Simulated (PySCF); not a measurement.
Ga2(mu-NH2)2(H)4 (Ga2H8N2), SMILES [NH2][GaH2].[GaH2][NH2] (of the two monomers; the molecule is their bridged dimer), neutral, multiplicity 1.

Coordinates come from a TPSSh-D3(BJ)/def2-SVP optimisation. The isomer is the one that the SMILES or the coordinates give; other isomers of the formula were not compared.

Level of theory: HF/def2-TZVP in PySCF.

Isolated molecule, no solvent.

Q: Estimate the frontier levels, gap, dipole moment and polarisability. (Estimate from the structure and the level; the computed values follow.)

A: 
The highest occupied level is -11.07 eV and the lowest empty level is 2.43 eV. The orbital gap is 13.50 eV and the dipole moment is 0.00 D. The quadrupole, principal values (traceless, Buckingham form, about the centre of nuclear charge) is -13.56, -4.05, 17.61 D·Å, the mean static polarisability comes out as 66.8 bohr³ (9.91 Å³) and the polarisability, principal values is 60.9, 66.1, 73.5 bohr³.
